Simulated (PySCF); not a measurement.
Ionisation energy along the 36-electron series

Calculated with PySCF 2.14 and a two-component X2C-1e Hamiltonian (Gaussian nucleus, no Breit or QED terms), each ion in its own even-tempered basis scaled to its charge; GMP2 freezes [Ne] and drops the highest virtual spinors. Values in eV. NIST values: (m) measured, (s) semi-empirical, (t) theoretical.

```csv
ion,configuration,GHF (screened spin-orbit),GMP2 (screened spin-orbit),NIST
No⁶⁶⁺,[Kr],4843.1,4844.6,4850 ± 40 (t)
Rf⁶⁸⁺,[Kr],5116.0,5117.4,5130 ± 50 (t)
```

Task: Fill in the row of Lr⁶⁷⁺.

Result: configuration: [Kr]; GHF (screened spin-orbit): 4976.2; GMP2 (screened spin-orbit): 4977.7; NIST: 4990 ± 40 (t).
